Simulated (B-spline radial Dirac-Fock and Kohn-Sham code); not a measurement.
## Electron momentum distribution of Mt⁶³⁺: Compton profiles

System: the Mt⁶³⁺ ion, configuration [Kr] 4d10 (predicted ground configuration).

Input file task.json (cfg lists n, l and occupation; rrms is the nuclear radius in fm):

```json
{"items": [{
  "Z": 109,
  "q": 63,
  "cfg": [[1, 0, 2], [2, 0, 2], [2, 1, 6], [3, 0, 2], [3, 1, 6], [3, 2, 10], [4, 0, 2], [4, 1, 6], [4, 2, 10]],
  "A": 277,
  "rrms": 6.0196,
  "do": ["scatter"],
  "s": [0.0, 0.05, 0.1, 0.15, 0.2, 0.25, 0.3, 0.35, 0.4, 0.45, 0.5, 0.6, 0.7, 0.8, 0.9, 1.0, 1.1, 1.2, 1.4, 1.6, 1.8, 2.0, 2.5, 3.0, 3.5, 4.0, 5.0, 6.0],
  "pz": [0, 0.1, 0.15, 0.21, 0.31, 0.46, 0.67, 0.98, 1.4, 2.1, 3.1, 4.5, 6.6, 9.6, 14.0, 21.0, 30.0, 44.0, 64.0, 94.0, 140.0],
  "hv_scatter": [1000, 5000, 8047.8, 17479.3, 30000, 50000, 500000, 1000000]
}]}
```

Command: `python xray_run.py task.json out`

The computed values come from an atomic code on a B-spline grid: the impulse approximation on Dirac-Fock orbitals of the configuration average with a finite nucleus. pz is in atomic units of momentum; subshell profiles are per electron, for a selection of subshells; open shells are spread over both j values by their weights.

```csv
pz,J total,J 1s1/2,J 3p1/2,J 3p3/2,J 4d5/2
0,1.458,0.00550,0.0255,0.0300,0.0411
0.98,1.452,0.00550,0.0255,0.0300,0.0411
1.4,1.445,0.00550,0.0255,0.0300,0.0411
2.1,1.429,0.00549,0.0255,0.0300,0.0411
3.1,1.393,0.00549,0.0254,0.0299,0.0410
4.5,1.315,0.00548,0.0253,0.0296,0.0404
6.6,1.145,0.00546,0.0247,0.0283,0.0370
9.6,0.8526,0.00542,0.0226,0.0244,0.0253
14,0.5312,0.00532,0.0171,0.0156,0.00814
21,0.3049,0.00512,0.00753,0.00479,0.00253
30,0.1629,0.00477,0.00183,0.00149,0.00196
44,0.06694,0.00410,0.000879,0.00128,0.000498
64,0.02460,0.00311,0.000667,0.000528,5.59e-05
94,0.008902,0.00191,0.000245,0.000101,3.47e-06
140,0.003142,0.000894,5.72e-05,1.16e-05,< 1e-6
```

J(0) = 1.458. The 4d5/2 subshell gives the largest part, 17 %.

Mean momentum ⟨p⟩ by subshell (a.u.): 1s1/2 163, 2s1/2 57.5, 2p1/2 73.4, 2p3/2 50.7, 3s1/2 27.4, 3p1/2 32.5, 3p3/2 25.9, 3d3/2 30.9, 3d5/2 29.3, 4s1/2 16.0, 4p1/2 17.9, 4p3/2 15.5, 4d3/2 17.5, 4d5/2 16.9.
